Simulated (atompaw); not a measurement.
# An all-electron radial function and its pseudo partner (Fr)

Columns: radius, all-electron u(r) and pseudo u(r) of the 6p shell (level -12.24 eV) of francium in the configuration [Xe] 4f14 5d10 6s2 6p6 7s1 7p0; PBEsol, scalar-relativistic, PAW (atompaw) scheme, atompaw 4.2.0.5.

```json
{"r (bohr)": "0.115", "all-electron": "-0.1787", "pseudo": "0.0075"}
{"r (bohr)": "0.231", "all-electron": "0.1717", "pseudo": "0.0298"}
{"r (bohr)": "0.346", "all-electron": "0.1999", "pseudo": "0.0657"}
{"r (bohr)": "0.462", "all-electron": "-0.0930", "pseudo": "0.1143"}
{"r (bohr)": "0.577", "all-electron": "-0.3267", "pseudo": "0.1727"}
{"r (bohr)": "0.692", "all-electron": "-0.3885", "pseudo": "0.2391"}
{"r (bohr)": "0.808", "all-electron": "-0.3053", "pseudo": "0.3113"}
{"r (bohr)": "0.923", "all-electron": "-0.1412", "pseudo": "0.3853"}
{"r (bohr)": "1.038", "all-electron": "0.0510", "pseudo": "0.4589"}
{"r (bohr)": "1.154", "all-electron": "0.2392", "pseudo": "0.5298"}
{"r (bohr)": "1.269", "all-electron": "0.4017", "pseudo": "0.5942"}
{"r (bohr)": "1.385", "all-electron": "0.5342", "pseudo": "0.6511"}
{"r (bohr)": "1.500", "all-electron": "0.6333", "pseudo": "0.6977"}
{"r (bohr)": "1.615", "all-electron": "0.7027", "pseudo": "0.7333"}
{"r (bohr)": "1.731", "all-electron": "0.7466", "pseudo": "0.7574"}
{"r (bohr)": "1.846", "all-electron": "0.7685", "pseudo": "0.7694"}
{"r (bohr)": "1.962", "all-electron": "0.7729", "pseudo": "0.7700"}
{"r (bohr)": "2.077", "all-electron": "0.7636", "pseudo": "0.7603"}
{"r (bohr)": "2.192", "all-electron": "0.7440", "pseudo": "0.7415"}
{"r (bohr)": "2.308", "all-electron": "0.7165", "pseudo": "0.7152"}
{"r (bohr)": "2.423", "all-electron": "0.6840", "pseudo": "0.6834"}
{"r (bohr)": "2.538", "all-electron": "0.6480", "pseudo": "0.6478"}
{"r (bohr)": "2.654", "all-electron": "0.6097", "pseudo": "0.6097"}
{"r (bohr)": "2.769", "all-electron": "0.5708", "pseudo": "0.5708"}
{"r (bohr)": "2.885", "all-electron": "0.5317", "pseudo": "0.5317"}
{"r (bohr)": "3.000", "all-electron": "0.4936", "pseudo": "0.4936"}
```

How many radial nodes do the two functions have?

The all-electron 6p function has n − l − 1 = 4 (the table is too coarse to show those close to the nucleus); the pseudo-wave has 0, since the states of the same l below it are removed with the core.

Is the pseudo-wave norm-conserving?

No, it belongs to a PAW set: the norm inside the radius is not constrained, and the difference is carried by the augmentation charge.

Timing: the atompaw run behind this took 36 s (wall time) on one thread (processor not recorded).
